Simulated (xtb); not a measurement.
Here is a job for xtb.
```
$ xtb mol.xyz --gfn 0 --uhf 1 --etemp 5000 --json

# file mol.xyz
7

C      1.15103063    -0.07704044    -0.13352496
N      0.38739531    -1.12905291    -0.11468461
N     -0.84080544    -0.58618564     0.05691775
C     -0.72106642     0.75689317     0.12845024
N      0.54227761     1.09498140     0.00861816
H     -1.66218032    -1.17101222     0.11174962
H     -1.53967730     1.43369588     0.26273960
```

**Question.** What partial charges in atom order does GFN0-xTB run with xtb give?

**Answer.** C1 0.66, N2 -0.41, N3 -0.52, C4 0.60, N5 -0.70, H6 0.34, H7 0.03

**Question.** Predict the total energy (a free energy at this electronic temperature) from GFN0-xTB.

**Answer.** -14.054810 Ha
